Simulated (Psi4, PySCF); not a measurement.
C$_{4}$H$_{12}$NSi (SMILES C[N][Si](C)(C)C), doublet, geometry from GFN2-xTB, atoms displaced at random by about 0.08 Å a coordinate. Base run: B3LYP/STO-3G, gradient (PySCF).

The PySCF input:
```python
from pyscf import gto, scf, dft

mol = gto.M(
    atom='''
C     2.441191   -0.042872    0.453557
N     1.186376   -0.653083    0.415111
Si   -0.148209   -0.110988   -0.125373
C    -0.510041    1.918422   -0.654266
C    -1.663360   -0.285020    1.352143
C    -0.831617   -0.990766   -1.578537
H     2.640039    0.967388    0.352310
H     3.284252   -0.518930    0.023438
H     2.716501   -0.213466    1.746386
H    -1.318484    2.232920   -0.804841
H     0.177896    2.143355   -1.404554
H    -0.205553    2.470993    0.206026
H    -1.429959    0.114547    2.211620
H    -2.644632   -0.261499    0.999209
H    -1.507331   -1.464437    1.527361
H    -0.204313   -0.834546   -2.512554
H    -0.653269   -2.284892   -1.502266
H    -1.825429   -0.943633   -1.881145
''',
    basis='sto-3g',
    charge=0,
    spin=1,
    verbose=4,
)

mf = dft.UKS(mol)
mf.xc = 'b3lyp'
mf.kernel()
g = mf.nuc_grad_method()
grad = g.kernel()
```

Programs used: Psi4, PySCF; a row that names a program was run with it.

The coordinate followed is y of atom 8.

The base run was repeated with changes; each row names its change, and settings that it needs were set with it.

```csv
change,dE/dx (Eh/bohr),net force (Eh/bohr)
base,0.035236,0.000027
grids.level = 5; grid_response = on,0.035235,0.000000
density fitting = on,0.035238,0.000027
finite difference step (bohr) = 1e-5; conv_tol = 1e-11,0.035235,-
conv_tol = 1e-11,0.035236,0.000027
grids.level = 1; grid_response = off,0.035233,0.000333
grids.level = 0; grid_response = on,0.036025,0.000000
grids.level = 5; grid_response = off,0.035235,0.000004
finite difference step (bohr) = 0.2; conv_tol = 1e-11,0.034782,-
finite difference step (bohr) = 0.05; conv_tol = 1e-11,0.035207,-
finite difference step (bohr) = 1e-4; conv_tol = 1e-11,0.035235,-
code = psi4,0.035237,0.000074
```

The net force is zero for an exact gradient.

Open shells are given as the SCF converged; they aren't shown to be the lowest states, and a large step between rows can be another state.
